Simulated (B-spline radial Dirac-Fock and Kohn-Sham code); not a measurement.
## Scattering functions of Rn⁷¹⁺

System: radon as Rn⁷¹⁺ in the configuration [Ne] 3s2 3p3.

These are calculated numbers from a radial B-spline solver; the model is Dirac-Fock densities. f₀ is the Fourier transform of the spherical electron density, S the Waller-Hartree incoherent function, and s = sin θ/λ.

```
s (Å⁻¹)      f₀      S
      0  15.000  0.000
   0.05  14.997  0.004
    0.1  14.988  0.015
   0.15  14.973  0.034
    0.2  14.951  0.061
   0.25  14.924  0.095
    0.3  14.891  0.136
   0.35  14.852  0.185
    0.4  14.808  0.240
   0.45  14.757  0.302
    0.5  14.701  0.371
    0.6  14.573  0.528
    0.7  14.425  0.708
    0.8  14.257  0.908
    0.9  14.071  1.128
      1  13.868  1.363
    1.1  13.650  1.611
    1.2  13.420  1.870
    1.4  12.925  2.408
    1.6  12.398  2.960
    1.8  11.852  3.507
      2  11.300  4.038
    2.5   9.960  5.244
      3   8.771  6.248
    3.5   7.783  7.075
      4   6.990  7.776
      5   5.826  8.949
      6   4.948  9.936
```

f₀ starts at the number of electrons, 15, and has fallen to half at s ≈ 3.68 Å⁻¹. The sum of ⟨r²⟩ over the electrons is 0.1651 bohr².
